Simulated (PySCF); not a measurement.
Members of one family of related compounds. Method: TDDFT wB97X-D/def2-SVPD, vertical, gas phase, core orbitals frozen in the response in PySCF. Geometries: PBE0-D3(BJ)/def2-SVP; one conformer of each isolated species. Triplets are in the Tamm–Dancoff approximation. 'Strongest' means the level of largest summed f among the lowest 10 singlets; it needn't be the same kind of state in each. Atoms past krypton carry core potentials; spin–orbit coupling is left out.

**Question.** Rank by computed lowest singlet excitation energy, lowest first.
A. B(PH3)Me3, `CB(C)(C)<-P`
B. B(AsH3)Me3, `CB(C)(C)<-[AsH3]`
C. B(CO)Me3, `CB(C)(C)<-[C-]#[O+]`
D. B(TeMe2)Me3, `C[Te](C)->B(C)(C)C`
E. B(CNMe)Me3, `C[N+]#[C-]->B(C)(C)C`
F. B(H2O)Me3, `CB(C)(C)<-O`

**Answer.** D (4.40 eV), C (5.63 eV), E (6.02 eV), F (6.84 eV), B (7.11 eV), A (7.39 eV).

```tsv
SMILES	S1 (eV)	LUMO (eV)	HOMO (eV)	first f ≥ 0.01 (nm)	f (strongest)	α (au)	S1 mainly
C[Te](C)->B(C)(C)C	4.40	0.82	-8.15	225	0.21	123.1	H→L (88%)
CB(C)(C)<-[C-]#[O+]	5.63	0.36	-10.20	215	0.16	70.2	H-1/H→L/L+1 (≥86%)
C[N+]#[C-]->B(C)(C)C	6.02	1.46	-9.20	202	0.31	90.3	H-1/H→L/L+1 (≥95%)
CB(C)(C)<-O	6.84	1.19	-9.68	181	0.08	62.8	H→L (95%)
CB(C)(C)<-[AsH3]	7.11	1.61	-9.60	174	0.20	89.9	H→L (95%)
CB(C)(C)<-P	7.39	1.69	-9.69	168	0.07	83.8	H-2→L (78%)
```

H and L stand for HOMO and LUMO. A slash joins orbitals within 0.01 eV of each other, whose weights are summed (≥ marks a lower bound).

- `C[Te](C)->B(C)(C)C`: Löwdin shares by element: HOMO tellurium 55%, carbon 11% or more, boron 10% (atoms not listed hold the other 24%); LUMO tellurium 64%, carbon 18% or more (atoms not listed hold the other 17%).
- `CB(C)(C)<-[C-]#[O+]`: Löwdin shares by element: HOMO (one of a set within 0.03 eV) carbon 50% or more, boron 22% (atoms not listed hold the other 28%); LUMO (one of a set within 0.03 eV) carbon 52% or more, oxygen 32%, boron 6%.
- `C[N+]#[C-]->B(C)(C)C`: Löwdin shares by element: HOMO (one of a set within 0.03 eV) carbon 50% or more, boron 23% (atoms not listed hold the other 27%); LUMO (one of a set within 0.03 eV) carbon 48% or more, nitrogen 29% (atoms not listed hold the other 23%).
- `CB(C)(C)<-O`: Löwdin shares by element: HOMO carbon 52%, boron 24% (atoms not listed hold the other 24%); LUMO oxygen 29%, hydrogen 25% or more, boron 23% (atoms not listed hold the other 23%).
- `CB(C)(C)<-[AsH3]`: Löwdin shares by element: HOMO arsenic 35%, carbon 17% or more, boron 12% (atoms not listed hold the other 36%); LUMO arsenic 28%, hydrogen 25% or more, boron 15% (atoms not listed hold the other 32%).
- `CB(C)(C)<-P`: Löwdin shares by element: HOMO (one of a set within 0.03 eV) carbon 52%, boron 24% (atoms not listed hold the other 24%); LUMO hydrogen 22% or more, boron 21%, phosphorus 20% (atoms not listed hold the other 37%).

Time and hardware: 6 timed runs behind this (TDDFT wB97X-D/def2-SVPD; inputs of 15 to 22 atoms) took 33 s to 3.5 min of wall time each (median 76 s), on one thread of various Arm Neoverse and Intel Xeon processors. The hosts were shared with other jobs, which can slow a run.
